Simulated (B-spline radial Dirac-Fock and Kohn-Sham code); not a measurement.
**Width and fluorescence yield of the L3 (2p3/2) hole, Np to Bh**

Model: independent-particle radiative and Coulomb Auger rates from relativistic LDA hole-state orbitals, with Dirac-Fock energies. Program: a B-spline atomic structure program. Free neutral atoms. Recommended widths: Campbell and Papp (2001); yields: xraylib tables.

| Z | element | Γ (eV) | recommended Γ | ω | Coster-Kronig yield | tabulated ω |
| --- | --- | --- | --- | --- | --- | --- |
| 93 | Np | 8.41 | – | 0.448 | 0.000 | 0.502 |
| 94 | Pu | 8.65 | – | 0.457 | 0.000 | 0.514 |
| 95 | Am | 8.91 | – | 0.467 | 0.000 | 0.526 |
| 96 | Cm | 9.18 | – | 0.476 | 0.000 | 0.539 |
| 97 | Bk | 9.45 | – | 0.485 | 0.000 | 0.550 |
| 98 | Cf | 9.73 | – | 0.494 | 0.000 | 0.560 |
| 99 | Es | 10.0 | – | 0.503 | 0.000 | – |
| 100 | Fm | 10.3 | – | 0.511 | 0.000 | – |
| 101 | Md | 10.6 | – | 0.520 | 0.000 | – |
| 102 | No | 10.9 | – | 0.528 | 0.000 | – |
| 103 | Lr | 11.3 | – | 0.536 | 0.000 | – |
| 104 | Rf | 11.6 | – | 0.544 | 0.000 | – |
| 105 | Db | ? | ? | ? | ? | ? |
| 106 | Sg | 12.4 | – | 0.560 | 0.000 | – |
| 107 | Bh | 12.7 | – | 0.567 | 0.000 | – |

Question: What does the model give for Db?

Answer: Γ = 12.0 eV, ω = 0.552, Coster-Kronig yield 0.000.

Values without a named source are computed, but for edge energies of neutral atoms, which are taken from tables.
